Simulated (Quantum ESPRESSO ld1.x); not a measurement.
Values are calculated unless marked as measured or tabulated.
One sound ld1.x (Quantum ESPRESSO 7.5) input for the mendelevium ion Md2+ gives E = -35848.97 hartree in 33 iterations:

```
 &input
    zed=101.0,
    iswitch=1,
    rel=2,
    dft='PBESOL',
    config='[Rn] 5f13',
    lsmall=.true.,
    prefix='ld1',
    max_out_wfc=37,
    file_charge='ld1.rho',
 /
```

Changed or added lines, one case at a time, and what came of them:

- config='[Yb] 5f13': refused. The program stops in el_config with "wrong core: Yb": the cores known are He, Ne, Ar, Kr, Xe, Hg and Rn.
- dx=0.001: refused. The program stops in do_mesh with "ndmx is too small": the mesh holds 3500 points at most, so dx, xmin and rmax must fit that.
- relativistic=1: refused. The program stops in ld1_readin with "reading input namelist": the namelist holds a keyword that &input does not know.
- iswitch=5: refused. The program stops in ld1_readin with "wrong iswitch": iswitch takes 1 to 4.
- config='[Rn] 5f13 5f13': refused. The program stops in el_config with "occupation wrong": a shell may stand twice only as spin up and down (lsd = 1) or as its two j (rel = 2, l > 0), within their capacities.
- config='[Rn] 5f13 2d1': refused. The program stops in el_config with "main/angular quantum number mismatch": l must be smaller than n.
- lsd=2: refused. The program stops in ld1_readin with "lsd not correct": lsd takes 0 or 1.
